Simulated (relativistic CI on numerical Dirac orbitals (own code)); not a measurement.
Computed by Dirac-Coulomb-Breit CI, orbitals from a KLI potential per configuration, model QED, unscaled Slater integrals (own radial code, finite nucleus).

The strongest absorption lines from the ground level of an ion, among the configurations computed and to levels below about 10200 eV (vacuum wavelength in Å, gf): 1.4072 (0.063), 1.6814 (1.3), 1.7318 (0.14), 1.7758 (4.1), 1.9063 (4.4), 2.2159 (0.14), 2.2844 (0.77), 2.5178 (0.3).

Which ion is it?
A. No⁷⁴⁺
B. Lv⁸⁶⁺
C. Lv⁸⁸⁺
D. Mt⁸¹⁺

C. Lv⁸⁸⁺ has 28 electrons and the ground level 3p⁶3d¹⁰ ¹S0; the strongest line goes to 3p⁶3d⁹4f ¹P°1. The pattern of lines fixes the number of electrons, and along that sequence the line energies rise steadily with the charge (about as its square where n changes within one kind of shell, about linearly where n is kept but much faster in heavy ions where fine structure, which grows about as Z⁴, sets the gap, and irregularly where shells cross), which fixes Z. Configurations outside the model, such as inner-shell arrays, can give stronger lines. At this charge energies of transitions that change n are usually good to better than 1 %, and those within a shell (Δn = 0) to a few per cent.

LS names give the leading component of a level, which can be under half, so a name can repeat, a term be missing and a line seem to break the LS rules.

The calculation behind this took 0.76 s of wall time on one thread (processor not recorded).
